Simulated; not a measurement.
Two structures of CH5BCl2, closed shell, reached by relaxing down either side of one saddle point (PBE0-D4/def2-TZVP). Energies are electronic, without zero-point energy. Program: an electronic-structure code. Basis: def2-TZVPP and def2-QZVPP. Cores are frozen in the correlated methods. Extrapolation: Hartree–Fock as exp(−7.88 √X), correlation as X^−2.97. First:

| atom | x (Å) | y (Å) | z (Å) |
| --- | --- | --- | --- |
| B1 | -0.2592 | 0.6245 | -0.6748 |
| C2 | 1.1123 | 0.0785 | -0.1982 |
| Cl3 | -1.1469 | -0.1552 | -1.9672 |
| Cl4 | -0.9501 | 2.0752 | 0.0215 |
| H5 | -1.2849 | -1.4144 | 1.7131 |
| H6 | -1.8931 | -1.0972 | 1.4185 |
| H7 | 1.8924 | 0.5533 | -0.8076 |
| H8 | 1.3235 | 0.3336 | 0.8412 |
| H9 | 1.2061 | -0.9982 | -0.3466 |

Second:

| atom | x (Å) | y (Å) | z (Å) |
| --- | --- | --- | --- |
| B1 | -1.9078 | 0.4608 | -0.3279 |
| C2 | 1.5020 | -0.4353 | 0.3395 |
| Cl3 | -1.7986 | -0.1181 | -1.9589 |
| Cl4 | -1.6004 | 2.1267 | 0.0428 |
| H5 | 0.5904 | -0.7865 | 0.8237 |
| H6 | -2.2045 | -0.2893 | 0.5428 |
| H7 | 1.2539 | 0.2830 | -0.4414 |
| H8 | 2.1412 | 0.0426 | 1.0810 |
| H9 | 2.0239 | -1.2838 | -0.1018 |

(1) Which bonds change from the first to the second?

(2) Give the saddle point's structure and its height above each. (An estimate is asked for; the value comes from the calculation.)

T1 diagnostic: at most 0.011. The start structure is not quite a true minimum (one mode of 64i cm⁻¹). The end structure is not quite a true minimum (one mode of 50i cm⁻¹).

Results:

(1) CH₃BCl₂ ([CH3][B]([Cl])[Cl]) + H₂ → BHCl₂ ([Cl][BH][Cl]) + CH₄; bonds formed: B1–H6, C2–H5; bonds broken: B1–C2, H5–H6.

(2) The calculation gives: 1.608 eV above the first and 1.769 eV above the second (CCSD(T) at an estimated basis limit (MP2 extrapolated from triple and quadruple zeta, plus CCSD(T) − MP2 in triple zeta)).
```xyz
9
angstrom
B -0.7628 0.2133 -0.1636
C 0.9225 -0.1583 0.0861
Cl -1.2639 -0.3941 -1.7782
Cl -1.0591 1.9258 0.2907
H -0.3079 -0.5921 0.6943
H -1.3893 -0.5059 0.7049
H 1.2707 0.5124 -0.7007
H 1.3543 0.1715 1.0323
H 1.2356 -1.1726 -0.1659
```

Labels in which every atom is bracketed show which atoms are joined, not bond orders.

For scale, one of the runs: CCSD(T)/def2-TZVPP, 216 basis functions, launched by `dft run in.yaml --threads 4 --pin off --events-out ev --progress --plain --max-ram 9574MiB`. Hardware: 4 CPU threads of an Intel Xeon, shared host. Wall time 73 s; peak host memory 3.1 GiB.
